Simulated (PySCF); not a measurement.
Isomers of C2H8O3Si2, one GFN2-xTB conformer each. Single-point energies are computed at PBE0/pcSseg-1 (PySCF, gas phase, no added dispersion term), electronic only.

Problem. Rank them by PBE0/pcSseg-1 energy, lowest first (kJ/mol).
A. `[CH3:1][C:2](=[O:3])[O:4][SiH2:5][O:6][SiH3:7]` with C1–C2–O4–Si5 180°, C2–O4–Si5–O6 180°, O4–Si5–O6–Si7 180°
B. `[O:1]=[C:2]([SiH3:3])[O:4][CH2:5][O:6][SiH3:7]` with O1–C2–O4–C5 -1°, C2–O4–C5–O6 -78°, O4–C5–O6–Si7 71°
C. `[OH:1][Si@@H:2]1[CH2:3][CH2:4][Si@H:5]([OH:6])[O:7]1` with H–O1–Si2–C3 71°, C4–Si5–O6–H -160°, O1–Si2–C3–C4 -101°, Si2–C3–C4–Si5 -26°, C3–C4–Si5–O6 140°, C4–Si5–O7–Si2 -13°
D. `[CH3:1][Si@H:2]1[O:3][CH2:4][O:5][SiH2:6][O:7]1` with C1–Si2–O3–C4 151°, Si2–O3–C4–O5 -47°, O3–C4–O5–Si6 40°, C4–O5–Si6–O7 -18°
E. `[O:1]=[C:2]([CH2:3][SiH2:4][OH:5])[O:6][SiH3:7]` with O1–C2–C3–Si4 -66°, C2–C3–Si4–O5 47°, C3–Si4–O5–H -17°, O1–C2–O6–Si7 1°
F. `[O:1]=[C:2]([OH:3])[SiH2:4][O:5][CH2:6][SiH3:7]` with O1–C2–O3–H 0°, O1–C2–Si4–O5 -21°, C2–Si4–O5–C6 49°, Si4–O5–C6–Si7 -158°
G. `[O:1]=[CH:2][SiH2:3][O:4][CH2:5][O:6][SiH3:7]` with O1–C2–Si3–O4 -174°, C2–Si3–O4–C5 -179°, Si3–O4–C5–O6 57°, O4–C5–O6–Si7 65°
H. `[O:1]=[C:2]([CH2:3][O:4][SiH3:5])[SiH2:6][OH:7]` with O1–C2–C3–O4 0°, C2–C3–O4–Si5 0°, O1–C2–Si6–O7 178°, C2–Si6–O7–H 180°
I. `[CH3:1][CH:2]1[O:3][SiH2:4][O:5][SiH2:6][O:7]1` with C1–C2–O3–Si4 157°, C2–O3–Si4–O5 -20°, O3–Si4–O5–Si6 1°, Si4–O5–Si6–O7 -1°

Solution. C (0.0), D (76.9), I (110.8), A (173.3), E (269.2), H (417.6), F (444.7), G (467.7), B (476.7).

As drawn, the lowest has an O–H bond, which the highest lacks; the highest has a C=O bond and a C(=O)–O unit, which the lowest lacks. Neighbours about 10 kJ/mol apart or less (O=C[SiH2]OCO[SiH3] and O=C([SiH3])OCO[SiH3]) can change places with a better method, another conformer or zero-point energy. GFN2-xTB itself gives, in the same order: 103.6, 49.5, 0.0, 123.6, 269.0, 389.3, 505.9, 424.3, 452.9. GFN2-xTB puts CC1O[SiH2]O[SiH2]O1 lowest instead; measured from each level's own lowest isomer, the values differ by up to 110.8 kJ/mol (CC1O[SiH2]O[SiH2]O1: 0.0 against 110.8).

Problem. Which frontier levels, dipoles and rotational constants go with these structures?

Solution. 
| SMILES | HOMO (eV, PBE0/pcSseg-1) | LUMO (eV) | dipole (D) | A, B, C (MHz) |
| --- | --- | --- | --- | --- |
| O[Si@@H]1CC[Si@H](O)O1 | -7.99 | 1.02 | 1.31 | 3143, 1372, 1146 |
| C[Si@H]1OCO[SiH2]O1 | -7.89 | 0.80 | 0.46 | 3109, 1620, 1196 |
| CC1O[SiH2]O[SiH2]O1 | -7.93 | 0.56 | 0.68 | 2648, 1881, 1166 |
| CC(=O)O[SiH2]O[SiH3] | -8.10 | 0.15 | 2.05 | 5889, 721.0, 655.0 |
| O=C(C[SiH2]O)O[SiH3] | -8.47 | -0.43 | 2.32 | 4018, 920.1, 867.9 |
| O=C(CO[SiH3])[SiH2]O | -7.21 | -1.55 | 5.15 | 4836, 877.0, 759.1 |
| O=C(O)[SiH2]OC[SiH3] | -7.72 | -0.53 | 1.07 | 3784, 798.0, 702.2 |
| O=C[SiH2]OCO[SiH3] | -6.98 | -1.48 | 2.86 | 4113, 771.3, 711.1 |
| O=C([SiH3])OCO[SiH3] | -8.01 | -0.92 | 1.55 | 3585, 988.9, 880.6 |

Problem. As an exercise, what shares would exp(−E/RT) give at 2000 K from these electronic energies alone (no entropy, no degeneracies)?

Solution. RT = 16.629 kJ/mol: O[Si@@H]1CC[Si@H](O)O1 98.9 %, C[Si@H]1OCO[SiH2]O1 1.0 %, CC1O[SiH2]O[SiH2]O1 0.1 %, CC(=O)O[SiH2]O[SiH3] under 0.1 %, O=C(C[SiH2]O)O[SiH3] under 0.1 %, O=C(CO[SiH3])[SiH2]O under 0.1 %, O=C(O)[SiH2]OC[SiH3] under 0.1 %, O=C[SiH2]OCO[SiH3] under 0.1 %, O=C([SiH3])OCO[SiH3] under 0.1 %.

Time and hardware: 9 timed runs behind this (PBE0/pcSseg-1 NMR shielding; inputs of 15 atoms) took 23 to 52 s of wall time each (median 42 s), on one thread of various Arm Neoverse and Intel Xeon processors. The hosts were shared with other jobs.
